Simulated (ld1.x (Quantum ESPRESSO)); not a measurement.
**LDA (PZ) TM dataset for vanadium (V), scalar-relativistic all-electron reference.**

* Element: vanadium
* Generator: ld1.x (Quantum ESPRESSO) 7.5
* Type: norm-conserving Troullier–Martins (Kleinman–Bylander form)
* Functional: LDA (PZ)
* Relativity: scalar-relativistic
* Frozen core: [Ne]
* Valence charge: 13
* Reference configuration: 3s2 3p6 3d3 4s2 4p0
* Partial waves: 3s (bound): rc 0.90 bohr; 3p (bound): rc 1.65 bohr; 3d (bound): rc 2.10 bohr; 4f channel at 0.2 Ry: rc 2.05 bohr
* Local potential: all-electron potential smoothed inside 0.70 bohr (lloc = -2)
* Core correction: none

Occupied shells without a wave of their own: 4s. They enter only through the test configuration that unscreens the potential.

All-electron outer shells of the reference configuration (LDA (PZ), scalar-relativistic, ld1.x):

```
shell  level (eV)  outermost node (bohr)  outermost maximum (bohr)
   2s     -601.09                   0.09                      0.26
   2p     -502.84                      –                      0.21
   3s      -69.83                   0.38                      0.82
   3p      -43.95                   0.35                      0.84
   3d       -5.38                      –                      0.88
   4s       -4.85                   1.17                      2.72
   4p       -1.53                   1.30                      3.63
```

Calculated quality:

* Cutoffs needed: 140 Ry and 260 Ry (the cutoffs (Ry, on a coarse ladder) from which the occupation-weighted sum of valence levels, in a spherical-Bessel basis at the reference potential, stays within 10 and 1 mRy of its value at 400 Ry)
* Ghost test: no extra level below or beside the all-electron valence levels (s, p, d, f tested) (spherical-Bessel basis up to 400 Ry, 20 bohr box)
* Largest excitation error: -473 meV (all-electron minus pseudo) for 3s2 3p6 3d2 4s0 4p0, out of 7 test configurations

Generation and tests took about 1.6 s on one core of a shared server CPU.
